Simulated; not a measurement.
C2HN, SMILES `[CH]C#N` (charge 0, multiplicity 3).

Cartesian coordinates (Å):
```xyz
4

C     -0.6887    -0.0210     0.1888
C      0.6018     0.0112     0.0154
N      1.7923     0.0377    -0.0625
H     -1.7053    -0.0279    -0.1417
```
Charge 0, spin multiplicity 3.

Give the CASSCF energy (for a triplet in this active space, the same as ROHF), the corrected energy and the weight of the reference for the program with frozen-core fic-MRCISD+Q@CASSCF(2e,2o)/cc-pVTZ // PBE0-D3(BJ)/def2-TZVP.


```yaml
CASSCF energy: -130.6801 Ha
corrected_energy: -131.1663 Ha
weight_of_the_reference: 0.876
```
